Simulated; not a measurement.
Program: an electronic-structure code. Geometries: PBE0-D4/def2-TZVP. ΔE: electronic, gas phase. CCSD(T)/CBS is the MP2 limit (def2-TZVPP, def2-QZVPP) plus CCSD(T) − MP2 in def2-TZVPP, frozen cores. DFT in def2-TZVPP. One conformer a species, not always the lowest. Close contacts that the SMILES don't draw, and that count in the energies: Cl···Al 2.57 Å in `O[Si](F)([AlH2])CCl`.

`O[Si](F)([AlH2])CCl` + `N[SiH2]F` → `F[SiH2][NH][AlH2]` + `O[SiH](F)CCl`  (cleavage of the Al–Si bond)

`O[Si](F)([AlH2])CCl`:

Cartesian coordinates in Å:
```
O 0.106 -2.007 0.936
Si -0.143 -0.815 -0.160
F -0.139 -1.511 -1.615
Al -1.737 1.007 0.259
C 1.370 0.377 -0.224
Cl 0.566 2.007 -0.298
H 0.621 -2.775 0.677
H -2.670 1.542 -0.909
H -1.959 1.475 1.760
H 2.005 0.312 -1.106
H 1.979 0.387 0.679
```

`N[SiH2]F`:

Cartesian coordinates in Å:
```
N -1.015 0.236 0.112
Si 0.651 -0.066 0.016
F 1.069 -1.170 -1.071
H -1.494 0.802 -0.568
H -1.643 -0.391 0.587
H 1.104 -0.593 1.322
H 1.327 1.183 -0.398
```

`F[SiH2][NH][AlH2]`:

Z-matrix (Å, degrees):
```
Si
N 1 1.707
F 1 1.603 2 112.0
H 1 1.480 2 108.3 3 117.8
H 1 1.482 2 111.3 3 -117.8
Al 2 1.790 1 128.8 3 -100.2
H 2 1.013 1 114.9 3 77.7
H 6 1.581 2 117.4 1 179.2
H 6 1.579 2 117.5 1 -1.4
```

`O[SiH](F)CCl`:

Z-matrix (Å, degrees):
```
Si
F 1 1.594
C 1 1.874 2 106.7
O 1 1.624 2 111.4 3 -121.0
H 1 1.475 2 107.9 3 121.2
Cl 3 1.791 1 108.8 2 -74.6
H 3 1.091 1 111.8 2 167.0
H 3 1.090 1 112.5 2 44.4
H 4 0.961 1 116.8 2 76.6
```

**Question.** Is it downhill or uphill in electronic energy at CCSD(T)/CBS, and by how much? (An estimate is asked.)

**Answer.** Computed: Downhill: ΔE = -24.4 kcal/mol.

**Question.** What do these levels give: B97M-V, CAM-B3LYP-D4, ωB97X-V, ωB97M-V, r2SCAN0, HF/def2-QZVPP? (An estimate is asked.)

**Answer.** The calculation gave: B97M-V -25.5, CAM-B3LYP-D4 -25.2, ωB97X-V -23.2, ωB97M-V -24.1, r2SCAN0 -23.8, HF/def2-QZVPP -30.2 kcal/mol.

Largest T1 diagnostic among the species: 0.012.

At CCSD(T), def2-SVP lies −2.1 kcal/mol from the extrapolated value and def2-TZVPP −0.7 kcal/mol. In def2-TZVPP, CCSD(T) changes the Hartree–Fock value by +4.7 kcal/mol (the triples alone add +0.8 kcal/mol) and MP2 changes it by +3.0 kcal/mol. Leaving LDA and LC-ωPBE aside and taking each functional with its dispersion term where it has one, the values, not all of them listed here, spread over 7.4 kcal/mol, from B2PLYP to PBE-D4. LDA lies +0.9 kcal/mol from PBE without D4.

Wall times of runs on species here (7 to 11 atoms): PBE-D4/def2-TZVPP single point (4 runs), 1.7 to 4.1 s each; PBE0-D4/def2-TZVPP single point (4 runs), 1.8 to 6 s each; B3LYP-D4/def2-TZVPP single point (4 runs), 2.4 to 9.5 s each; B97M-V/def2-TZVPP single point (4 runs), 5.5 to 9.5 s each; PBE0-D4/def2-TZVP relaxation (4 runs), 12 to 56 s each; PBE0-D4/def2-TZVP vibrational analysis (4 runs), 43 s to 4.8 min each. They ran on 2 to 4 threads of Arm Neoverse V1 or Arm Neoverse V2 (where recorded). Some hosts were shared, and the program was a development build.
